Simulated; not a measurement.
Reactions of `[GeH3][SiH2][SiH2][SiH2][GeH2][GeH3]`.

Gas-phase electronic energies from the program, PBE0-D4/def2-TZVP geometries. CCSD(T)/CBS is the MP2 limit (def2-TZVPP, def2-QZVPP) plus CCSD(T) − MP2 in def2-TZVPP, frozen cores. This one scheme is used for every species. Functionals use def2-TZVPP. Elements past krypton have def2 core potentials. For Ge, I outer-core shells are correlated without core-valence functions, which leaves a few kJ/mol of doubt a bond. Scalar relativity is left out up to krypton. One conformer a species, not always the lowest.

| reaction | CCSD(T)/CBS(def2) (kJ/mol) |
| --- | --- |
| `[GeH3][SiH2][SiH2][SiH2][GeH2][GeH3]` + `[OH][GeH2][SiH3]` → `[SiH3][GeH2][SiH2][GeH2][GeH3]` + `O[SiH2][SiH2][GeH3]` | -77 |
| `[GeH3][SiH2][SiH2][SiH2][GeH2][GeH3]` → `[GeH3][SiH2][SiH2][SiH2][GeH3]` + `[GeH2]` | 211 |
| `[GeH3][SiH2][SiH2][SiH2][GeH2][GeH3]` + `[SiH3][GeH3]` → `[GeH3][SiH2][GeH2][GeH3]` + `[SiH3][SiH2][SiH2][GeH3]` | 5 |
| `[GeH3][SiH2][SiH2][SiH2][GeH2][GeH3]` + `N=CCl` → `N=[C](Cl)[GeH3]` + `[GeH3][SiH2][SiH2][SiH2][GeH3]` | 53 |
| `[GeH3][SiH2][SiH2][SiH2][GeH2][GeH3]` + HI → `[GeH3][I]` + `[GeH3][SiH2][SiH2][SiH2][GeH3]` | ? |

(1) Fill in the missing values. (Estimate.)

Largest T1 diagnostic: 0.013, for `[SiH3][SiH2][SiH2][GeH3]`.

## Answers

(1) Computed: `[GeH3][SiH2][SiH2][SiH2][GeH2][GeH3]` + HI → `[GeH3][I]` + `[GeH3][SiH2][SiH2][SiH2][GeH3]`: -40.9 kJ/mol.

Wall-clock times of runs on species here: PBE0-D4/def2-TZVP vibrational analysis (9 runs), 3 s to 5.2 min each. They ran on 2 to 8 threads of Arm Neoverse V1 or Intel Xeon Platinum 8488C (where recorded), plus one NVIDIA H100 GPU for one of the runs. Some shared hosts and GPUs; development build.
